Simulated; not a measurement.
Question: Np LII, 42 electrons, occupied as [Kr] 4d6 (the NIST ground configuration). Calculated with a radial shooting solver on a logarithmic mesh with Libxc functionals: Dirac Kohn-Sham, BLYP, spin-unpolarised, spherical densities, finite nucleus; open shells fill j = l - 1/2 first; Fermi nuclear charge, rms radius 5.7436 fm. Some entries of the table are withheld. Estimate them.

| orbital | occ. | eigenvalue (Ry) | <r^2> (bohr^2) | <1/r> (bohr^-1) |
|---|---|---|---|---|
| 1s1/2 | 2 | -8917.958 | 0.0002542 | (1) |
| 2s1/2 | 2 | -1827.128 | 0.003734 | 31.66 |
| 2p1/2 | 2 | -1771.158 | 0.002563 | 31.64 |
| 2p3/2 | 4 | -1474.124 | 0.003724 | 23.08 |
| 3s1/2 | 2 | -600.2080 | 0.02372 | 11.63 |
| 3p1/2 | 2 | -574.9305 | 0.02124 | 11.54 |
| 3p3/2 | 4 | -504.7282 | 0.02698 | 9.287 |
| 3d3/2 | 4 | -465.0223 | 0.02014 | 9.165 |
| 3d5/2 | 6 | -450.7768 | 0.02165 | 8.716 |
| 4s1/2 | 2 | -271.6197 | 0.09632 | 5.432 |
| 4p1/2 | 2 | -260.2679 | 0.09397 | 5.351 |
| 4p3/2 | 4 | -237.6901 | 0.1122 | 4.575 |
| 4d3/2 | 4 | (2) | 0.1045 | 4.451 |
| 4d5/2 | 2 | (3) | 0.1095 | 4.295 |
| 5s1/2 | 0 | -153.7455 | 0.2892 | (4) |
| 5p1/2 | 0 | -148.2978 | 0.2915 | 2.985 |
| 5p3/2 | 0 | -138.8452 | 0.3354 | 2.645 |

Answer: 
(1) 1s1/2 <1/r> (bohr^-1): 124.8
(2) 4d3/2 eigenvalue (Ry): -220.1321
(3) 4d5/2 eigenvalue (Ry): -215.5685
(4) 5s1/2 <1/r> (bohr^-1): 3.034

The run behind this took 0.11 s (wall time) on one thread (processor not recorded).
